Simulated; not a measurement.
Rg VII, configuration [Rn] 5f14 6d5 (not the ground configuration).

Calculated with a radial shooting solver on a logarithmic mesh with Libxc functionals: scalar-relativistic Kohn-Sham, PBEsol, spin-polarised, spherical densities, finite nucleus; open shells are filled with parallel spins first (spin-orbit coupling, left out, can overturn this in heavy ions); Fermi nuclear charge, rms radius 6.05 fm (estimated from 0.836 A^(1/3) + 0.57 fm).

Energy parts (hartree):
| part | energy |
|---|---|
| total | -45762.5345 |
| kinetic | 60072.9524 |
| electron-nucleus | -121235.7803 |
| Hartree | 16058.5585 |
| exchange-correlation | -658.2652 |

Orbitals (lengths in bohr, moments of r in powers of bohr; <r^-3> diverges for s and p1/2; r(max) is where P^2 peaks; r(90%) holds 90 % of the orbital's charge):
[
 {"orbital": "1s up", "occ.": "1", "eigenvalue (hartree)": "-6890.583", "r(90%)": "0.0190", "r(max)": "0.005405", "<r^-3>": "-", "<1/r>": "182.6"},
 {"orbital": "1s down", "occ.": "1", "eigenvalue (hartree)": "-6890.583", "r(90%)": "0.0190", "r(max)": "0.005405", "<r^-3>": "-", "<1/r>": "182.6"},
 {"orbital": "2s up", "occ.": "1", "eigenvalue (hartree)": "-1398.524", "r(90%)": "0.0663", "r(max)": "0.03493", "<r^-3>": "-", "<1/r>": "43.14"},
 {"orbital": "2s down", "occ.": "1", "eigenvalue (hartree)": "-1398.516", "r(90%)": "0.0663", "r(max)": "0.03493", "<r^-3>": "-", "<1/r>": "43.14"},
 {"orbital": "2p up", "occ.": "3", "eigenvalue (hartree)": "-1058.724", "r(90%)": "0.0692", "r(max)": "0.03225", "<r^-3>": "111100", "<1/r>": "30.99"},
 {"orbital": "2p down", "occ.": "3", "eigenvalue (hartree)": "-1058.716", "r(90%)": "0.0692", "r(max)": "0.03225", "<r^-3>": "111100", "<1/r>": "30.99"},
 {"orbital": "3s up", "occ.": "1", "eigenvalue (hartree)": "-375.7486", "r(90%)": "0.161", "r(max)": "0.1010", "<r^-3>": "-", "<1/r>": "15.41"},
 {"orbital": "3s down", "occ.": "1", "eigenvalue (hartree)": "-375.7448", "r(90%)": "0.161", "r(max)": "0.1010", "<r^-3>": "-", "<1/r>": "15.41"},
 {"orbital": "3p up", "occ.": "3", "eigenvalue (hartree)": "-284.9704", "r(90%)": "0.178", "r(max)": "0.1093", "<r^-3>": "29120", "<1/r>": "12.12"},
 {"orbital": "3p down", "occ.": "3", "eigenvalue (hartree)": "-284.9665", "r(90%)": "0.178", "r(max)": "0.1093", "<r^-3>": "29120", "<1/r>": "12.12"},
 {"orbital": "3d up", "occ.": "5", "eigenvalue (hartree)": "-228.6924", "r(90%)": "0.169", "r(max)": "0.09050", "<r^-3>": "2592", "<1/r>": "10.92"},
 {"orbital": "3d down", "occ.": "5", "eigenvalue (hartree)": "-228.6861", "r(90%)": "0.169", "r(max)": "0.09050", "<r^-3>": "2591", "<1/r>": "10.92"},
 {"orbital": "4s up", "occ.": "1", "eigenvalue (hartree)": "-108.5859", "r(90%)": "0.333", "r(max)": "0.2239", "<r^-3>": "-", "<1/r>": "6.739"},
 {"orbital": "4s down", "occ.": "1", "eigenvalue (hartree)": "-108.5786", "r(90%)": "0.333", "r(max)": "0.2239", "<r^-3>": "-", "<1/r>": "6.739"},
 {"orbital": "4p up", "occ.": "3", "eigenvalue (hartree)": "-79.19939", "r(90%)": "0.376", "r(max)": "0.2499", "<r^-3>": "8418", "<1/r>": "5.501"},
 {"orbital": "4p down", "occ.": "3", "eigenvalue (hartree)": "-79.19272", "r(90%)": "0.376", "r(max)": "0.2499", "<r^-3>": "8417", "<1/r>": "5.501"},
 {"orbital": "4d up", "occ.": "5", "eigenvalue (hartree)": "-57.78578", "r(90%)": "0.397", "r(max)": "0.2527", "<r^-3>": "705.5", "<1/r>": "4.923"},
 {"orbital": "4d down", "occ.": "5", "eigenvalue (hartree)": "-57.77791", "r(90%)": "0.397", "r(max)": "0.2527", "<r^-3>": "705.5", "<1/r>": "4.923"},
 {"orbital": "4f up", "occ.": "7", "eigenvalue (hartree)": "-37.74311", "r(90%)": "0.390", "r(max)": "0.2130", "<r^-3>": "165.5", "<1/r>": "4.566"},
 {"orbital": "4f down", "occ.": "7", "eigenvalue (hartree)": "-37.73557", "r(90%)": "0.390", "r(max)": "0.2130", "<r^-3>": "165.5", "<1/r>": "4.566"},
 {"orbital": "5s up", "occ.": "1", "eigenvalue (hartree)": "-29.85972", "r(90%)": "0.648", "r(max)": "0.4466", "<r^-3>": "-", "<1/r>": "3.189"},
 {"orbital": "5s down", "occ.": "1", "eigenvalue (hartree)": "-29.84305", "r(90%)": "0.648", "r(max)": "0.4466", "<r^-3>": "-", "<1/r>": "3.189"},
 {"orbital": "5p up", "occ.": "3", "eigenvalue (hartree)": "-20.09872", "r(90%)": "0.754", "r(max)": "0.5108", "<r^-3>": "2390", "<1/r>": "2.614"},
 {"orbital": "5p down", "occ.": "3", "eigenvalue (hartree)": "-20.08384", "r(90%)": "0.754", "r(max)": "0.5108", "<r^-3>": "2389", "<1/r>": "2.614"},
 {"orbital": "5d up", "occ.": "5", "eigenvalue (hartree)": "-12.34096", "r(90%)": "0.868", "r(max)": "0.5623", "<r^-3>": "175.9", "<1/r>": "2.229"},
 {"orbital": "5d down", "occ.": "5", "eigenvalue (hartree)": "-12.32563", "r(90%)": "0.867", "r(max)": "0.5624", "<r^-3>": "176.0", "<1/r>": "2.229"},
 {"orbital": "5f up", "occ.": "7", "eigenvalue (hartree)": "-5.24019", "r(90%)": "1.10", "r(max)": "0.6255", "<r^-3>": "29.41", "<1/r>": "1.783"},
 {"orbital": "5f down", "occ.": "7", "eigenvalue (hartree)": "-5.21053", "r(90%)": "1.09", "r(max)": "0.6251", "<r^-3>": "29.69", "<1/r>": "1.792"},
 {"orbital": "6s up", "occ.": "1", "eigenvalue (hartree)": "-7.54619", "r(90%)": "1.33", "r(max)": "0.8907", "<r^-3>": "-", "<1/r>": "1.440"},
 {"orbital": "6s down", "occ.": "1", "eigenvalue (hartree)": "-7.48049", "r(90%)": "1.32", "r(max)": "0.8876", "<r^-3>": "-", "<1/r>": "1.453"},
 {"orbital": "6p up", "occ.": "3", "eigenvalue (hartree)": "-4.94120", "r(90%)": "1.65", "r(max)": "1.079", "<r^-3>": "481.0", "<1/r>": "1.122"},
 {"orbital": "6p down", "occ.": "3", "eigenvalue (hartree)": "-4.82190", "r(90%)": "1.64", "r(max)": "1.071", "<r^-3>": "497.3", "<1/r>": "1.137"},
 {"orbital": "6d up", "occ.": "5", "eigenvalue (hartree)": "-2.91217", "r(90%)": "2.17", "r(max)": "1.356", "<r^-3>": "25.54", "<1/r>": "0.8443"},
 {"orbital": "6d down", "occ.": "0", "eigenvalue (hartree)": "-2.75590", "r(90%)": "2.18", "r(max)": "1.343", "<r^-3>": "26.08", "<1/r>": "0.8483"}
]

The highest occupied level is 6d up at -79.244 eV. Summed over all electrons, <r^2> = 41.61 bohr^2, which gives a Langevin (diamagnetic) susceptibility term of -33 x 10^-6 cm^3/mol. The density falls to 0.001 e/bohr^3 at r = 3.05 bohr.

Time and hardware: the calculation behind this took 0.34 s on one thread (processor not recorded).
